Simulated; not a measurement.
Cost and result for the atomization energy of CH₆AlBOS, SMILES `B[O][AlH][CH2]S` (11 atoms, 10 bonds).

```json
{"atom": "B1", "x (Å)": "1.979", "y (Å)": "0.182", "z (Å)": "1.643"}
{"atom": "O2", "x (Å)": "1.138", "y (Å)": "-0.492", "z (Å)": "0.856"}
{"atom": "Al3", "x (Å)": "0.008", "y (Å)": "-1.196", "z (Å)": "-0.170"}
{"atom": "C4", "x (Å)": "-1.293", "y (Å)": "-0.041", "z (Å)": "-1.063"}
{"atom": "S5", "x (Å)": "-1.057", "y (Å)": "1.687", "z (Å)": "-0.612"}
{"atom": "H6", "x (Å)": "3.013", "y (Å)": "0.598", "z (Å)": "1.188"}
{"atom": "H7", "x (Å)": "1.696", "y (Å)": "0.357", "z (Å)": "2.800"}
{"atom": "H8", "x (Å)": "0.050", "y (Å)": "-2.759", "z (Å)": "-0.367"}
{"atom": "H9", "x (Å)": "-1.188", "y (Å)": "-0.182", "z (Å)": "-2.144"}
{"atom": "H10", "x (Å)": "-2.297", "y (Å)": "-0.384", "z (Å)": "-0.789"}
{"atom": "H11", "x (Å)": "-2.048", "y (Å)": "2.229", "z (Å)": "-1.343"}
```

The species carries charge 0 and has multiplicity 1. The geometry is a stationary point of PBE0-D4/def2-TZVP. It is one conformer, not always the lowest. Program: an electronic-structure code. All runs use 4 threads of an Arm Neoverse V2 on a shared host. Times are those of one run each, without the atoms' runs, and a repeat can differ threefold. Electronic energies, without spin–orbit coupling; frozen cores. CCSD(T)/CBS adds CCSD(T) − MP2 in def2-TZVPP to the MP2 limit, and its time is that of the two runs behind it. T1 = 0.013. B3LYP takes the VWN-RPA correlation (the form of Gaussian; ORCA's B3LYP/G).

CCSD(T)/CBS is a level of theory with its own doubt, some kJ/mol a heavy atom from the limit and from the frozen cores, so smaller differences don't rank the functionals.

```tsv
level	functions	wall time	atomization (kJ/mol)	difference from CCSD(T)/CBS	per bond
PBE-D4/def2-TZVPP (with forces)	261	2.2 s	3931.9	39.4	3.9
PBE0-D4/def2-TZVPP	261	2.8 s	3879.4	-13.1	-1.3
B3LYP-D4/def2-TZVPP (with forces)	261	4.3 s	3892.3	-0.2	0.0
r2SCAN-D4/def2-TZVPP (with forces)	261	4.3 s	3914.6	22.1	2.2
B2PLYP/def2-TZVPP	261	4.7 s	3853.4	-39.1	-3.9
ωB97X-V/def2-TZVPP	261	7 s	3908.4	15.9	1.6
ωB97M-V/def2-TZVPP (with forces)	261	11 s	3915.6	23.1	2.3
MP2/def2-QZVPP	491	18 s	3918.9	26.4	2.6
CCSD(T)/def2-TZVPP	261	120 s	3791.5	-101.0	-10.1
CCSD(T)/CBS(def2)	–	2.3 min	3892.5	0.0	0.0
```

The D4 term adds +35.9 kJ/mol with B3LYP and +19.0 kJ/mol with PBE0; it sums over pairs of atoms, weighted by their polarisabilities, and B3LYP, whose exchange is more repulsive, gets the larger term. In def2-TZVPP, CCSD(T) changes the Hartree–Fock value by +873.5 kJ/mol (the triples alone add +51.5 kJ/mol) and MP2 changes it by +940.5 kJ/mol; breaking electron pairs costs correlation energy, which Hartree–Fock lacks. From PBE to PBE0 (25 % exact exchange), in def2-TZVPP and without D4, the atomization energy moves by −49.3 kJ/mol: exact exchange takes away binding that semilocal exchange gives to molecules.
